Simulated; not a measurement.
Breaking the Si1–I2 bond in H3ISi (SMILES [SiH3]I) (multiplicity 1 held, fragments rigid). Energies count from the point at 2.459 Å.
Geometry at that point (charge 0, multiplicity 1):
```xyz
5

Si    -1.84126     0.04896     0.01805
I      0.61690    -0.01640    -0.00605
H     -2.27291     1.42565    -0.29298
H     -2.30384    -0.34793     1.36224
H     -2.34153    -0.89376    -1.00143
```

R- and RO- levels are restricted; in cc, def2 and unpolarised 6-31G sets they are followed outwards from rest. Unrestricted levels (U-) break spin symmetry where that is lower. Active spaces are followed from a long bond inwards. Levels need not reach the same state.

Frozen-core correlation. Filled d and f shells under p-block atoms count as core.

Programs: an electronic-structure code. Values without a source in brackets are computed. In def2 rows elements past Kr take small-core potentials, without spin–orbit coupling.

| level | energy at R = 7.869 Å (eV) |
|---|---|
| R-HF/def2-TZVPP | 6.137 |
| U-HF/def2-TZVPP | 2.450 |
| R-r2SCAN/def2-TZVPP | 4.318 |
| R-wB97X-V/def2-TZVPP | 6.038 |
| R-SCS-MP2/def2-TZVPP | (withheld) |
| R-CCSD/def2-TZVPP | 4.190 |
| U-CCSD/def2-TZVPP | 3.261 |
| FIC-MRCISD on CASSCF(6,4)/def2-TZVPP | 3.287 |
| FIC-MRCISD+Q on CASSCF(6,4)/def2-TZVPP | 3.333 |

At this distance R-CCSD ends too high (4.190 eV, against 3.261 eV for U-CCSD and 3.333 eV for FIC-MRCISD+Q): this is a failure of coupled cluster on a closed-shell reference for a broken bond, not the bond's true energy.

Question: What belongs in the gaps?

Answer: 
- R-SCS-MP2/def2-TZVPP, energy at R = 7.869 Å (eV): 3.553

Doubts at one or more of the structures used: a restricted determinant that unrestricted orbitals would lower (R-HF/def2-TZVPP, R-r2SCAN/def2-TZVPP, R-wB97X-V/def2-TZVPP, R-SCS-MP2/def2-TZVPP, R-CCSD/def2-TZVPP); a spin-contaminated determinant (U-HF/def2-TZVPP, U-CCSD/def2-TZVPP); other coupled-cluster roots lie near (R-CCSD/def2-TZVPP); T1 above 0.05 (R-CCSD/def2-TZVPP); active orbitals that take no part (FIC-MRCISD on CASSCF(6,4)/def2-TZVPP, FIC-MRCISD+Q on CASSCF(6,4)/def2-TZVPP).
